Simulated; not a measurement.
The numbers below are computed, except where a source is named.
No30+, 72 electrons, occupied as [Xe] 4f14 5d4. Level of theory: Dirac Kohn-Sham, exchange-only PBE, spin-unpolarised, spherical densities, finite nucleus; open shells fill j = l - 1/2 first; Fermi nuclear charge, rms radius 5.9 fm (estimated from 0.836 A^(1/3) + 0.57 fm) (a radial shooting solver on a logarithmic mesh with Libxc functionals).

Normalised radial functions P(r) = r R(r) (large component), r in bohr:

| r | 4d5/2 | 4f5/2 | 5p1/2 |
|---|---|---|---|
| 0.0004929 | 0.0000 | 0.0000 | 0.0301 |
| 0.0006419 | 0.0000 | 0.0000 | 0.0374 |
| 0.0008358 | 0.0000 | 0.0000 | 0.0465 |
| 0.001088 | 0.0001 | 0.0000 | 0.0578 |
| 0.001417 | 0.0001 | 0.0000 | 0.0722 |
| 0.001845 | 0.0003 | 0.0000 | 0.0907 |
| 0.002403 | 0.0007 | 0.0000 | 0.1144 |
| 0.003104 | 0.0013 | 0.0000 | 0.1441 |
| 0.004042 | 0.0028 | 0.0000 | 0.1832 |
| 0.005263 | 0.0058 | 0.0001 | 0.2326 |
| 0.006853 | 0.0118 | 0.0002 | 0.2933 |
| 0.008923 | 0.0238 | 0.0006 | 0.3638 |
| 0.01162 | 0.0469 | 0.0015 | 0.4378 |
| 0.01513 | 0.0901 | 0.0036 | 0.5010 |
| 0.0197 | 0.1669 | 0.0086 | 0.5267 |
| 0.02565 | 0.2956 | 0.0204 | 0.4760 |
| 0.0334 | 0.4933 | 0.0468 | 0.3068 |
| 0.04349 | 0.7604 | 0.1029 | 0.0018 |
| 0.05664 | 1.0519 | 0.2141 | -0.3841 |
| 0.07316 | 1.2423 | 0.4070 | -0.6779 |
| 0.09526 | 1.1508 | 0.7239 | -0.6571 |
| 0.124 | 0.5872 | 1.1550 | -0.1587 |
| 0.1615 | -0.4197 | 1.6155 | 0.6073 |
| 0.2103 | -1.4842 | 1.9304 | 1.0188 |
| 0.2739 | -2.0320 | 1.9135 | 0.5223 |
| 0.3566 | -1.7880 | 1.5208 | -0.6652 |
| 0.4643 | -1.0620 | 0.9277 | -1.5812 |
| 0.6046 | -0.4104 | 0.4075 | -1.5255 |
| 0.7873 | -0.0943 | 0.1171 | -0.8215 |
| 1.025 | -0.0113 | 0.0194 | -0.2431 |
| 1.335 | -0.0006 | 0.0016 | -0.0352 |
| 1.738 | 0.0000 | 0.0000 | -0.0021 |

4d5/2: eigenvalue -1873.7 eV, 1 radial node at r = 0.146 bohr, <r> = 0.307 bohr, 90 % of the charge inside 0.451 bohr. 4f5/2: eigenvalue -1469.3 eV, 0 radial nodes, <r> = 0.287 bohr, 90 % of the charge inside 0.437 bohr. 5p1/2: eigenvalue -1177.1 eV, 3 radial nodes at r = 0.0436, 0.131, 0.310 bohr, <r> = 0.532 bohr, 90 % of the charge inside 0.748 bohr.

Cost: the run behind this took 0.15 s (wall time) on one thread (processor not recorded).
